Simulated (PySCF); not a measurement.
[PySCF 2.14.0 with density-fitted response routines: σ from GIAO-PBE0/pcSseg-1; geometry from GFN2-xTB; a single conformation; fast rotation and ring inversion assumed for equivalent nuclei; relativity neglected; in vacuum]

Referencing at the same level of theory: TMS for ¹H (31.72 ppm) and ¹³C (186.93 ppm). Shifts are as computed. Against solution values, carbons near 30 ppm lie about +3 ppm off and those near 130 ppm about +5 ppm. Of 1211 compounds with measured shifts, 218 miss one by over three times the rms of a fit or turn the order of signals round; such compounds aren't used in these exercises. OH and NH positions are gas-phase values without hydrogen bonding to other molecules.

(1) Order these molecules by the shift of their most shielded carbon-bound hydrogen, lowest δ first.
A. C#C[C@@H]1CC[C@@H]2C[C@@H]21
B. C[SiH2][Si@H]([SiH3])Cl
C. C/N=C\C#CCN
D. C=CCCF

(2) Order these molecules by the shift of their most shielded carbon, lowest δ first.
A. C[SiH2][Si@H]([SiH3])Cl
B. C=CCCF
C. C#C[C@@H]1CC[C@@H]2C[C@@H]21
D. C/N=C\C#CCN

(3) How many ¹³C and ¹H signals does each give (equivalence by symmetry and fast rotation, but not about amide C–N or C=N bonds)? `C#C[C@@H]1CC[C@@H]2C[C@@H]21`, `C[SiH2][Si@H]([SiH3])Cl`, `C=CCCF`, `C/N=C\C#CCN`

Results:

(1) B (0.07 ppm, hydrogen on a methyl carbon bonded to Si), A (0.38 ppm, hydrogen on a three-membered-ring carbon), D (2.36 ppm, hydrogen on an allylic sp3 CH2), C (3.76 ppm, hydrogen on a propargylic sp3 CH2 bonded to N).

(2) A (-10.2 ppm, methyl carbon bonded to Si), C (7.2 ppm, three-membered-ring carbon), D (36.1 ppm, propargylic sp3 CH2 bonded to N), B (42.2 ppm, allylic sp3 CH2).

(3) C#C[C@@H]1CC[C@@H]2C[C@@H]21: 8 C, 10 H; C[SiH2][Si@H]([SiH3])Cl: 1 C, 5 H; C=CCCF: 4 C, 5 H; C/N=C\C#CCN: 5 C, 4 H.

Timing: 4 timed runs behind this (PBE0/pcSseg-1 NMR shielding; inputs of 12 to 18 atoms) took 7.9 to 34 s of wall time each, on one thread of Arm Neoverse N1 or Arm Neoverse V1 (where recorded). Some hosts were shared with other jobs, which can slow a run.
